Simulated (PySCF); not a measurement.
Precursor series Ti OCH3-SH. All species are isolated molecules in the gas phase. One relaxed conformer stands for each flexible species; it need not be the lowest.

The charge on the central atom (Mulliken) from two functionals at the same geometries (BP86-D3(BJ)/def2-SVP), both in PySCF: PBE-D3(BJ)/def2-TZVP and TPSSh-D3(BJ)/def2-TZVP. 

```
species                                       PBE-D3(BJ)/def2-TZVP (e)  TPSSh-D3(BJ)/def2-TZVP (e)
--------------------------------------------  ------------------------  --------------------------
0 of 4 OCH3 replaced by SH ([Ti(OCH3)4])                          1.34                        1.57
2 of 4 OCH3 replaced by SH                                        1.06                        1.21
3 of 4 OCH3 replaced by SH ([Ti(OCH3)(SH)3])                      0.87                        0.98
4 of 4 OCH3 replaced by SH                                        0.62                        0.69
```

Over these rows, drawn at random from the members with no instability flagged (it was tested for open shells, ions and some series alone), PBE minus TPSSh-D3(BJ): mean -0.14 e, from -0.23 e to -0.07 e.
